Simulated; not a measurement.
`C=COBO`, charge 0, multiplicity 1.

Give a relaxed structure at PBE0-D4/def2-TZVP. (An estimate is asked.)

Computed: 
```xyz
10

C     0.8053    0.3636    1.5153
C     0.4915    1.0667    0.4388
O    -0.4345    0.7192   -0.4920
B    -0.5770   -0.5426   -0.9846
O    -1.6528   -0.7532   -1.7788
H     1.5509    0.7441    2.1998
H     0.3346   -0.5847    1.7429
H     0.9401    2.0314    0.2247
H     0.2248   -1.3996   -0.7376
H    -1.6829   -1.6449   -2.1285
```
This is one stationary point; other conformers may exist.

Wall time of a run on this molecule: PBE0-D4/def2-TZVP vibrational analysis, 2.6 min. It ran on 2 threads of Arm Neoverse V2. Shared host; development build.
